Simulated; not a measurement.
Start from `[SiH3][SiH]1BC1` and change one atom or group to get `[SiH3]B1C[SiH]1[SiH3]`.

PBE0-D4/def2-TZVP geometries, multiplicity 1.

| property | `[SiH3][SiH]1BC1` |
| --- | --- |
| LUMO energy (B3LYP/def2-TZVPP) / eV | -1.82 |
| HOMO–LUMO gap (B3LYP/def2-TZVPP) / eV | 4.81 |
| HOMO–LUMO gap (PBE/def2-TZVPP) / eV | 3.25 |
| LUMO energy (PBE0/def2-TZVPP) / eV | -1.66 |
| HOMO–LUMO gap (ωB97M-V/def2-TZVPP) / eV | 9.12 |
| LUMO energy (PBE/def2-TZVPP) / eV | -2.58 |

**Question.** What does the change do to each property? (Best estimate.)

**Answer.** The calculation gave: 
```
                               property  `[SiH3]B1C[SiH]1[SiH3]`  shift
    LUMO energy (B3LYP/def2-TZVPP) / eV                    -2.14  -0.32
  HOMO–LUMO gap (B3LYP/def2-TZVPP) / eV                     4.39  -0.42
    HOMO–LUMO gap (PBE/def2-TZVPP) / eV                     2.89  -0.36
     LUMO energy (PBE0/def2-TZVPP) / eV                    -2.01  -0.35
HOMO–LUMO gap (ωB97M-V/def2-TZVPP) / eV                     8.64  -0.48
      LUMO energy (PBE/def2-TZVPP) / eV                    -2.88  -0.30
```

With PBE0 the HOMO rises by 0.09 eV and the LUMO falls by 0.35 eV, so the gap narrows by about 0.44 eV. PBE moves the HOMO by 0.06 eV and ωB97M-V by 0.15 eV.

B3LYP here is the variant with VWN-RPA as its local correlation; programs differ in this.

Positive LUMOs are unbound, so they and the gaps depend on the basis.

Wall times of runs on species here (11 to 14 atoms): PBE0-D4/def2-TZVPP single point (2 runs), 3.8 to 4.1 s each on 2 to 4 threads; B97M-V/def2-TZVPP single point, 14 s on 2 threads; PBE0-D4/def2-TZVP relaxation (2 runs), 39 to 47 s each on 2 to 4 threads; PBE0-D4/def2-TZVP vibrational analysis, 2.8 min on 2 threads. The processor was Arm Neoverse V2. The hosts were shared, so the times are rough. The program was a development build.
